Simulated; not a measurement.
Program: an electronic-structure code.

input.yaml

```yaml
crystal:
  lattice:
    - [5.32, 0.0, 0.0]
    - [-3.99, 6.910883, 0.0]
    - [0.0, 0.0, 4.93696]
  atoms:
    - { symbol: Zn, position: [0.00010674, -0.00905565, 0.03500495] }
    - { symbol: Zn, position: [0.17797097, 0.20697877, 0.50486939] }
    - { symbol: Zn, position: [0.00782444, 0.33032799, 0.02903782] }
    - { symbol: Zn, position: [0.18312184, 0.53823684, 0.52524686] }
    - { symbol: Zn, position: [0.04020578, 0.68091495, -0.05076173] }
    - { symbol: Zn, position: [0.18937855, 0.8814886, 0.4894264] }
    - { symbol: Zn, position: [0.51937208, 0.00236357, 0.01180034] }
    - { symbol: Zn, position: [0.68398205, 0.20831252, 0.50638907] }
    - { symbol: Zn, position: [0.48251996, 0.30186236, -0.03337793] }
    - { symbol: Zn, position: [0.6809619, 0.5418134, 0.51641802] }
    - { symbol: Zn, position: [0.49157968, 0.67097995, 0.05478394] }
    - { symbol: Zn, position: [0.68449869, 0.87692686, 0.53778793] }
    - { symbol: H, position: [0.68786633, 0.53987243, 0.11238143] }
basis:
  ecutwfc: 420.0
kpoints:
  mp_grid: { grid: [4, 3, 3] }
hamiltonian:
  xc: lda
scf:
  occupations: { method: gaussian, width: 0.05 }
  lower_state_search: "off"
  max_iter: 93
neb:
  images: 3
  f_tol: 0.05
  max_iterations: 8
  order_check: false
  max_displacement: 0.5
  optimiser: bfgs
  final_atoms:
    - { symbol: Zn, position: [-0.01757935, 0.01077665, 0.03983761] }
    - { symbol: Zn, position: [0.17443901, 0.21716829, 0.55530633] }
    - { symbol: Zn, position: [-0.01405553, 0.34579152, 0.01890128] }
    - { symbol: Zn, position: [0.18233815, 0.58570507, 0.46621318] }
    - { symbol: Zn, position: [-0.01746686, 0.6798691, 0.00688361] }
    - { symbol: Zn, position: [0.14658376, 0.88527267, 0.51448235] }
    - { symbol: Zn, position: [0.47728317, 0.00682421, -0.01176387] }
    - { symbol: Zn, position: [0.62574813, 0.20675813, 0.44947411] }
    - { symbol: Zn, position: [0.4833116, 0.34917561, 0.02563978] }
    - { symbol: Zn, position: [0.65771571, 0.55773614, 0.52925084] }
    - { symbol: Zn, position: [0.48895314, 0.68134953, 0.00759576] }
    - { symbol: Zn, position: [0.66536603, 0.89643567, 0.53572219] }
    - { symbol: H, position: [0.97774979, 0.34779279, -0.38517492] }
```

Run as:

```bash
$ dft run input.yaml --threads 4 --pin off --max-ram 10240MiB --backend cpu --events-out ev --progress --plain --runs-dir out
```

**Question.** What happens when this is run?

**Answer.** The program refused the input.

```
Error: YAML parse error: error: line 36 column 14: unknown variant `bfgs`, expected one of quadratic_models, fire, lbfgs
  --> <input>:36:14
   |
34 |   order_check: false
35 |   max_displacement: 0.5
36 |   optimiser: bfgs
   |              ^ unknown variant `bfgs`, expected one of quadratic_models, fire, lbfgs
37 |   final_atoms:
38 |     - { symbol: Zn, position: [-0.01757935, 0.01077665, 0.03983761] }
```

Timing: the LDA path search behind this (13 atoms in its input) lasted 0.02 s of wall time on 4 threads of Intel Xeon 6975P-C (Granite Rapids). The host was shared, so the time is rough. The program was a development build.
